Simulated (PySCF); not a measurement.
## No(70+) (nobelium, charge +70) across methods

[Ar] 3d10 4s2 4p2, high-spin 3P determinant. All numbers are calculated (PySCF 2.14, no relativity, point nucleus, in an uncontracted even-tempered set (17 s from 12 bohr⁻², ratio 2.5; 11 p from 16 bohr⁻², ratio 2.5; 7 d from 29 bohr⁻², ratio 2.5; 4 f from 75 bohr⁻², ratio 2.7; 4 g from 110 bohr⁻², ratio 2.7)).

```json
{"method": "revPBE", "E (hartree)": "-28314.19", "mean ε 4s α (eV)": "-5142.4", "mean ε 4s β (eV)": "-5126.9", "mean ε 4p α (eV)": "-5020.0", "Σ⟨r²⟩ (bohr²)": "0.7555", "⟨S²⟩": "2.000"}
{"method": "M06-2X", "E (hartree)": "-28316.02", "mean ε 4s α (eV)": "-5164.9", "mean ε 4s β (eV)": "-5137.1", "mean ε 4p α (eV)": "-5040.7", "Σ⟨r²⟩ (bohr²)": "0.7558", "⟨S²⟩": "2.001"}
{"method": "PBE0", "E (hartree)": "-28313.97", "mean ε 4s α (eV)": "-5155.0", "mean ε 4s β (eV)": "-5134.8", "mean ε 4p α (eV)": "-5029.7", "Σ⟨r²⟩ (bohr²)": "0.7556", "⟨S²⟩": "2.000"}
{"method": "LDA", "E (hartree)": "-28301.38", "mean ε 4s α (eV)": "-5141.7", "mean ε 4s β (eV)": "-5128.4", "mean ε 4p α (eV)": "-5019.7", "Σ⟨r²⟩ (bohr²)": "0.7557", "⟨S²⟩": "2.000"}
{"method": "r2SCAN", "E (hartree)": "-28314.41", "mean ε 4s α (eV)": "-5146.7", "mean ε 4s β (eV)": "-5125.8", "mean ε 4p α (eV)": "-5022.1", "Σ⟨r²⟩ (bohr²)": "0.7559", "⟨S²⟩": "2.001"}
{"method": "UHF", "E (hartree)": "-28313.21723", "mean ε 4s α (eV)": "-5191.2", "mean ε 4s β (eV)": "-5153.7", "mean ε 4p α (eV)": "-5057.5", "Σ⟨r²⟩ (bohr²)": "0.7559", "⟨S²⟩": "2.001"}
```

Question: Estimate the same row for PBE.

Answer: E (hartree) = -28313.61; mean ε 4s α (eV) = -5142.5; mean ε 4s β (eV) = -5127.9; mean ε 4p α (eV) = -5020.0; Σ⟨r²⟩ (bohr²) = 0.7555; ⟨S²⟩ = 2.000.

A non-relativistic calculation at this Z misses sizeable relativistic shifts. Spin-orbit coupling is strong in this species (close to jj coupling), so the high-spin LS determinant is a model state, not a physical level.
